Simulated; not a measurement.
Reactions of `CCCC(O)CCC`.

Isolated molecules relaxed with PBE0-D4/def2-TZVP; ΔE leaves out vibrations. CCSD(T)/CBS is the MP2 limit (def2-TZVPP, def2-QZVPP) plus CCSD(T) − MP2 in def2-TZVPP, frozen cores. This one scheme is used for every species. Functionals use def2-TZVPP. def2 core potentials past Kr. For Te outer-core shells are correlated without core-valence functions, which leaves a few kJ/mol of doubt a bond. One conformer a species, not always the lowest.

```
                                         reaction  PBE-D4 (kJ/mol)  HF/CBS(def2) (kJ/mol)  CCSD(T)/CBS(def2) (kJ/mol)
`CCCC(O)CCC` + `CC#CCCC` → `CCCC#CCCCC` + `CCCCO`               10                      4                          10
        `CCCC(O)CCC` + `COC` → `CCCCOC` + `CCCCO`                0                    -12                           1
     `CCCC(O)CCC` + H₂Te → `CC[TeH]` + `CCCC(C)O`               -7                     -4                          -9
    `CCCC(O)CCC` + `OBO` → `CCB(O)O` + `CCCC(C)O`              -42                    -42                         -40
           `CCCC(O)CCC` + HCl → `CCCCl` + `CCCCO`               22                     11                          29
    `CCCC(O)CCC` + `CCCS` → `CCCSCC` + `CCCC(C)O`               -4                      1                          -2
    `CCCC(O)CCC` + `O=CO` → `CCOC=O` + `CCCC(C)O`               26                     15                          28
        `CCCC(O)CCC` + CH₃NH₂ → `CCCNC` + `CCCCO`               29                     23                          35
```

Largest T1 diagnostic: 0.016, for `O=CO`.

Wall times of runs on species here (2 to 25 atoms): PBE-D4/def2-TZVPP single point (19 runs), 0.25 to 6.5 s each on 2 to 4 threads, plus one NVIDIA H100 GPU for 6 of the runs; PBE0-D4/def2-TZVP vibrational analysis (11 runs), 1.5 s to 4.5 min each on 2 to 4 threads, plus one NVIDIA H100 GPU for one of the runs. They ran on various AMD EPYC, Arm Neoverse and Intel Xeon processors (where recorded). Some hosts and some GPUs were shared, so the times are rough. The program was a development build.
